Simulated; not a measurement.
Reactions of CH$_{6}$AlNOSi (`C=[N][Al]([OH])[SiH3]`).

Computed with an electronic-structure code on PBE0-D4/def2-TZVP structures; ΔE is electronic, products minus reactants. CBS: MP2 limit from def2 TZ/QZ plus the TZ coupled-cluster correction, frozen cores. This one scheme is used for every species, atoms too. DFT in def2-TZVPP. B3LYP here is the variant with VWN-RPA as its local correlation; programs differ in this. No spin–orbit coupling; open shells (•) take unrestricted orbitals. Spin–orbit coupling would lower the free atoms: a little for Al, C, O, Si. One conformer a species, not always the lowest.

| reaction | B3LYP-D4 (kcal/mol) | CCSD(T)/CBS(def2) (kcal/mol) |
| --- | --- | --- |
| `C=[N][Al]([OH])[SiH3]` + SiH₄ → `C=[N][Al]([SiH3])[SiH3]` + H₂O | 30.0 | 29.2 |
| `C=[N][Al]([OH])[SiH3]` → Al• + C• + 6 H• + N• + O• + Si• | 922.8 | 923.2 |
| `C=[N][Al]([OH])[SiH3]` + NH₃ → `[NH2][Al]([OH])[SiH3]` + `C=N` | -3.3 | -4.8 |
| `C=[N][Al]([OH])[SiH3]` + H₂O → `[OH][Al]([OH])[SiH3]` + `C=N` | -14.9 | -15.6 |
| `C=[N][Al]([OH])[SiH3]` + H–F → `[OH][Al]([F])[SiH3]` + `C=N` | -27.6 | -28.1 |
| `C=[N][Al]([OH])[SiH3]` + CH₃SH → `C[S][Al]([OH])[SiH3]` + `C=N` | -7.4 | -9.4 |
| `C=[N][Al]([OH])[SiH3]` + H₂ → `C=[N][AlH][SiH3]` + H₂O | 27.7 | 27.3 |
| `C=[N][Al]([OH])[SiH3]` + CH₃OH → `C[O][Al]([OH])[SiH3]` + `C=N` | -14.8 | -15.6 |
| `C=[N][Al]([OH])[SiH3]` + NH₃ → `C=[N][Al]([NH2])[OH]` + SiH₄ | -16.4 | -16.5 |
| `C=[N][Al]([OH])[SiH3]` + HCl → `[OH][Al]([SiH3])[Cl]` + `C=N` | -21.9 | -23.6 |

Largest T1 diagnostic: 0.018, for Al•.

Wall-clock times of runs on species here (2 to 13 atoms): PBE0-D4/def2-TZVPP single point (19 runs), 0.05 to 4.1 s each; B3LYP-D4/def2-TZVPP single point (19 runs), 0.1 to 6.5 s each; PBE0-D4/def2-TZVP relaxation (19 runs), 0.15 s to 7.6 min each; CCSD(T)/def2-TZVPP single point (19 runs), 0.1 s to 3.7 min each. They ran on 2 to 4 threads of various AMD EPYC, Arm Neoverse and Intel Xeon processors (where recorded). Some hosts were shared with other jobs. The program was a development build.
